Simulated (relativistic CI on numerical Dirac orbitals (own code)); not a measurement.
## Lr+: what numerical and physical settings do to a radial Dirac CI calculation

Reference input:

```
atom Lr  Z=103  charge=1  electrons=102
nucleus A=266  rms_radius_fm=5.9465
hamiltonian dirac-coulomb  breit=on  qed=on  c_scale=1
orbitals kli  potential=per-configuration
slater_scale 1
correlation none
mixing on
grid step=0.0125 r_max=161.8
scf mixing=0.4 start=green max_iterations=150 tolerance=2e-08 node_fill=0.05
configurations
  [Rn] 5f14 7s2
  [Rn] 5f14 6d 7s
  [Rn] 5f14 6d2
  [Rn] 5f14 7s 7p
  [Rn] 5f14 7p2
end
```

Computed lowest total energy -37608.19398 Ha, first excitation 21930.3 cm⁻¹, 66 SCF steps. Runs with settings changed; * marks those that are bad on purpose (the QED terms keep the true α when c is scaled):

| Changed | Outcome | Lowest level | ΔE (Ha) | First excitation (cm⁻¹) | SCF steps | Message |
| --- | --- | --- | --- | --- | --- | --- |
| start potential bare | converged | 7s² ¹S0 | 5.13e-09 | 21930.3 | 130 |  |
| end of the grid at 242.7 bohr | converged | 7s² ¹S0 | 0 | 21930.3 | 66 |  |
| grid step 0.02, SCF tolerance 1e-05 | converged | 7s² ¹S0 | 0.000301 | 21930.1 | 52 |  |
| SCF tolerance 0.0001 | converged | 7s² ¹S0 | 8.65e-07 | 21933.3 | 49 |  |
| speed of light × 0.4 * | not converged |  |  |  | 1 | SCF of 1s2 2s2 2p6 3s2 3p6 3d10 4s2 4p6 4d10 4f14 5s2 5p6 5d10 5f14 6s2 6p6 7s2 stopped: an orbital could not be found |
| nuclear radius 5946.5063 fm * | converged | 6d² ³F2 | 21300 | 1053.7 | 60 |  |

With so few configurations and no correlation, terms lie too far apart (by 10 to 50 % near neutrality), their order can be wrong, and levels of other configurations are missing.
